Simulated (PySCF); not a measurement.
methane (CH₄), singlet, at a GFN2-xTB geometry, with bond 5-1 at 1.4 times its length. Base run: CASSCF(2,3)/6-31G* (PySCF).

Here is a job for PySCF.
```python
from pyscf import gto, scf, mcscf
import numpy

mol = gto.Mole()
mol.atom = '''
    C     0.00000000    0.00000000    0.00000000
    H     0.63659729    0.62709564    0.61038865
    H    -0.62802620   -0.60691709    0.63899460
    H     0.61285682   -0.64240181   -0.61871302
    H    -0.86999907    0.87111255   -0.88293832
'''
mol.basis = '6-31g*'
mol.verbose = 4
mol.build()

mf = scf.RHF(mol)
mf.kernel()
mc = mcscf.CASSCF(mf, 3, 2)
mc.fix_spin_(ss=0.0)
mc.kernel()
occ = numpy.linalg.eigvalsh(mc.fcisolver.make_rdm1(mc.ci, mc.ncas, mc.nelecas))[::-1]
ss = mc.fcisolver.spin_square(mc.ci, mc.ncas, mc.nelecas)[0]
print('natural occupations', occ.round(4), ' <S^2>', round(ss, 4))
```

Each row names what was changed in the base input (with any setting that the change needs).

| change | ΔE vs base (mEh) | natural occupations | <S^2> of the state |
|---|---|---|---|
| base | 0.000 | 1.94 0.06 0.00 | 0.00 |
| conv_tol = 1e-5 | 0.000 | 1.94 0.06 0.00 | 0.00 |
| active space = 8 electrons, 8 orbitals | -63.863 | 1.98 1.98 1.98 1.94 0.06 0.02 0.02 0.02 | 0.00 |
| fix_spin_ = off | 0.000 | 1.94 0.06 0.00 | 0.00 |
| active space = 4 electrons, 4 orbitals | ? | ? | 0.00 |
| active space = 2 electrons, 4 orbitals | -0.746 | 1.94 0.06 0.00 0.00 | 0.00 |
| active space = 8 electrons, 7 orbitals | ? | ? | 0.00 |
| orbitals = fixed (CASCI); correction = SC-NEVPT2 | ? | ? | 0.00 |
| state_average = 2 states | 8.258 | - | - |
| start = MP2 natural orbitals | 1.435 | 1.94 0.06 0.00 | 0.00 |
| solver = newton | 0.000 | 1.94 0.06 0.00 | 0.00 |

Problem. Fill in the missing entries.

Solution. 
- active space = 4 electrons, 4 orbitals, ΔE vs base (mEh): -16.364
- active space = 4 electrons, 4 orbitals, natural occupations: 1.98 1.94 0.06 0.02
- active space = 8 electrons, 7 orbitals, ΔE vs base (mEh): -38.958
- active space = 8 electrons, 7 orbitals, natural occupations: 2.00 1.98 1.98 1.94 0.06 0.02 0.02
- orbitals = fixed (CASCI); correction = SC-NEVPT2, ΔE vs base (mEh): -116.5
- orbitals = fixed (CASCI); correction = SC-NEVPT2, natural occupations: 1.96 0.04 0.00

Active orbitals are taken around the Fermi level unless the row says otherwise; CASSCF can end in different local minima, and two programs can end on different orbitals. State-averaged rows give the lowest state.
